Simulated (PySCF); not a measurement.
F4H4O2Si, SMILES O->[Si](<-O)(F)(F)(F)F (connectivity only; charge and spin as stated), neutral, multiplicity 1. Atoms are numbered in the order given.

```xyz
11

Si     0.0000     0.0000    -0.2347
F     -0.0586     1.6240     0.0848
F      0.0586    -1.6240     0.0848
F     -1.2691    -0.0506    -1.2615
F      1.2691     0.0506    -1.2615
O     -1.3510    -0.0345     1.2542
H     -2.0132    -0.6899     0.9917
H     -1.7750     0.8354     1.2082
O      1.3510     0.0345     1.2542
H      2.0132     0.6899     0.9917
H      1.7750    -0.8354     1.2082
```
Charge 0, spin multiplicity 1.

Coordinates come from a PBE0-D3(BJ)/def2-SVP optimisation. One conformer was computed; it need not be the lowest.

Level of theory: HF/def2-TZVP (PySCF).

Atomic charges (e):

```csv
atom,IAO,meta-Löwdin,Löwdin
Si1,2.08,1.96,-0.42
F2,-0.62,-0.60,-0.11
F3,-0.62,-0.60,-0.11
F4,-0.61,-0.58,-0.08
F5,-0.61,-0.58,-0.08
O6,-0.62,-0.58,-0.01
H7,0.41,0.39,0.21
H8,0.41,0.39,0.21
O9,-0.62,-0.58,-0.01
H10,0.41,0.39,0.21
H11,0.41,0.39,0.21
```

Q: Give the Mayer and Wiberg (Löwdin basis) orders of the bonds. (An estimate is asked for; the answer gives what the named calculation found.)

A: 
```json
[
 {"bond": "Si1–F2", "Mayer": "0.88", "Wiberg": "1.44"},
 {"bond": "Si1–F3", "Mayer": "0.88", "Wiberg": "1.44"},
 {"bond": "Si1–F4", "Mayer": "0.93", "Wiberg": "1.52"},
 {"bond": "Si1–F5", "Mayer": "0.93", "Wiberg": "1.52"},
 {"bond": "Si1–O6", "Mayer": "0.46", "Wiberg": "0.69"},
 {"bond": "O6–H7", "Mayer": "0.84", "Wiberg": "1.01"},
 {"bond": "O6–H8", "Mayer": "0.84", "Wiberg": "1.00"},
 {"bond": "Si1–O9", "Mayer": "0.46", "Wiberg": "0.69"},
 {"bond": "O9–H10", "Mayer": "0.84", "Wiberg": "1.01"},
 {"bond": "O9–H11", "Mayer": "0.84", "Wiberg": "1.00"}
]
```
